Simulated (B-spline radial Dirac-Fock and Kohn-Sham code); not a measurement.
**Dipole and non-dipole photoemission parameters of Np 5d5/2**

System: neutral neptunium in the configuration 1s2 2s2 2p6 3s2 3p6 3d10 4s2 4p6 4d10 4f14 5s2 5p6 5d10 5f4 6s2 6p6 6d1 7s2; threshold 101.0 eV (tabulated edge). Model: Dirac-Hartree-Slater photoionisation with a Latter tail; cross sections with all multipoles, angular parameters from the dipole term and its interference with E2. Program: an atomic code on a B-spline grid.

For linearly polarised light dσ/dΩ = σ/(4π) [1 + β P₂(cos θ) + (δ + γ cos²θ) sin θ cos φ], with θ from the polarisation vector and φ the angle between the beam and the projection of the electron momentum on the plane normal to the polarisation.

```tsv
hν (eV)	σ (kb)	β	γ	δ
113	3090	0.078	0.002	-0.002
139	1480	1.490	-0.145	-0.009
150	1050	1.734	-0.276	0.007
158	?	?	?	?
210	238	1.121	0.421	-0.042
239	169	0.186	0.598	-0.097
256	153	-0.233	0.483	-0.092
300	143	-0.647	0.082	-0.021
371	149	-0.395	-0.089	0.058
400	151	-0.239	-0.060	0.070
439	151	-0.043	0.002	0.075
472	150	0.102	0.057	0.074
600	138	0.510	0.206	0.055
659	130	0.640	0.237	0.045
668	129	0.657	0.240	0.044
699	125	0.713	0.247	0.039
700	124	0.715	0.247	0.039
722	121	0.751	0.250	0.036
1380	55.4	1.243	0.060	0.001
1810	35.3	1.340	-0.024	0.003
2000	29.5	1.365	-0.040	0.005
2984.4	13.4	1.414	0.011	0.019
3360	10.3	1.416	0.064	0.024
3870	7.51	1.410	0.149	0.032
5980	2.56	1.353	0.547	0.064
15000	0.177	1.083	1.790	0.211
```

Problem. Give the values at 158 eV.

Solution. σ = 817 kb, β = 1.835, γ = -0.336, δ = 0.020.

Values without a named source are computed, but for edge energies of neutral atoms, which are taken from tables.
